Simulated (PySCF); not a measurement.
# What settings do to a single point of [La(MeCOO)]2+

The sound run of [La(MeCOO)]2+ (singlet) uses PySCF 2.14.0, RKS BP86, La def2-SVP with ECP46, O def2-SVP, C def2-SVP, H def2-SVP; non-relativistic Hamiltonian with scalar-relativistic core potentials where named; density fitting; no spin-orbit coupling, grid (50, 194), threshold 1e-8 Eh and 55 cycles, at the relaxed geometry:

```xyz
8

La    0.0173    0.0000   -0.6369
O     1.0962    0.0000    1.3429
O    -1.1091    0.0000    1.3223
C    -0.0155    0.0000    2.0544
C    -0.0273    0.0000    3.5189
H    -1.0577    0.0000    3.9187
H     0.5481   -0.8822    3.8887
H     0.5481    0.8822    3.8887
```

There La1 has a Mulliken charge of 1.82 e and the dipole about the centre of mass is 2.89 D. Each run below changes one thing and starts from free metal ions and neutral atoms unless it says otherwise; with 55 cycles, smearing, a level shift and second-order steps follow where DIIS fails, and their cycles count. Energy shifts count from the sound run. On f atoms grids over 110 angular points are at least (60, 302).

**Question.** One further run converged with energy shift (eV) 2.19, largest force component (eV/Å) 3.65, charge on La1 (e) 1.77, dipole about the centre of mass (D) 2.70. Which change was it?
A. threshold 0.0001
B. grid (15, 26)
C. start from the bare core Hamiltonian, limit 87 cycles

**Answer.** B.

**Question.** And the other changes listed?

**Answer.** 
```json
{"change": "start from the bare core Hamiltonian, limit 87 cycles", "outcome": "converged", "cycles": "27", "energy shift (eV)": "0.0000", "largest force component (eV/Å)": "0.02", "charge on La1 (e)": "1.82", "dipole about the centre of mass (D)": "2.89"}
{"change": "threshold 0.0001", "outcome": "converged", "cycles": "9", "energy shift (eV)": "0.0003", "largest force component (eV/Å)": "0.05", "charge on La1 (e)": "1.82", "dipole about the centre of mass (D)": "2.95"}
```

Unsound on purpose, so not properties of the compound: grid (15, 26).

Forces carry noise of the integration grid, about 0.01 to 0.03 eV/Å.

Timing: 5 timed runs behind this (inputs of 8 atoms) took 2.9 to 25 s of wall time each (median 7.5 s), on 2 threads of Arm Neoverse V2. The hosts were shared with other jobs.
